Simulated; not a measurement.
Someone proposes this structure and relaxes it. C2H8F2Si2 (intended: SMILES CC[SiH2][SiH](F)F), positions of C2 and F6 exchanged.

```xyz
14

C     -2.2553     0.1241     0.0246
C      3.5836    -1.2229     0.0719
Si     0.4006    -0.7724     0.0703
Si     2.4759     0.0454    -0.0150
F      2.6890     0.8815    -1.4636
F     -0.8242     0.6410    -0.0302
H     -2.4526    -0.5592    -0.8289
H     -2.4353    -0.4155     0.9789
H     -2.9603     0.9797    -0.0366
H     -0.6622     1.1900    -0.9816
H     -0.6449     1.3332     0.8192
H      0.2118    -1.4978     1.3352
H      0.1885    -1.6880    -1.0604
H      2.6854     0.9611     1.1161
```
Charge 0, spin multiplicity 1.

Question: Describe the outcome of relaxing it with B3LYP (VWN5)/def2-TZVP, restricted.

Answer: After 97 energy evaluations the energy has fallen by 377.5 kcal/mol and it ends as a complex of CH3FSi2 + CH4 + FH (closest contact C2···H10 1.9 Å), SMILES C.F.F[SiH]=C=[SiH2]. Against the start: No longer counted as bonds: C1–F6 (1.52 → 3.71 Å), Si3–Si4 (2.23 → 3.29 Å), Si3–F6 (1.87 → 3.66 Å). Newly counted as bonds: C1–H11 (2.16 → 1.09 Å), C2–Si3 (3.21 → 1.68 Å), F6–H10 (1.11 → 0.95 Å). The end point (C1): very flat minimum (lowest mode 6i cm⁻¹; its symmetry is not resolved).

Final geometry:
```xyz
14

C     -3.6749     0.5376     0.5355
C      2.2441    -0.4881    -0.3421
Si     1.5914    -2.0339    -0.2970
Si     3.4129     0.7020    -0.3604
F      4.1832     1.2130    -1.6548
F     -0.0769     1.2112    -0.0770
H     -4.0786    -0.0347    -0.3000
H     -3.7715    -0.0448     1.4521
H     -4.2355     1.4667     0.6392
H      0.7007     0.6713    -0.1721
H     -2.6250     0.7633     0.3526
H      0.1459    -2.3062    -0.3941
H      2.3871    -3.2642    -0.1093
H      3.7971     1.6071     0.7272
```

Another start of this set ends 107.7 kcal/mol lower at this level (the intended structure, SMILES CC[SiH2][SiH](F)F; C1). Distances between the pieces and their soft modes are only loosely converged. Bonds are judged by distance (1.2 times the sum of covalent radii, 1.32 for bridging hydrogen, 1.5 where pieces are held stiffly; atoms across a flat four-ring of two O, N, S or halogen bridges, and doubly bridged s-block atoms, are not joined).
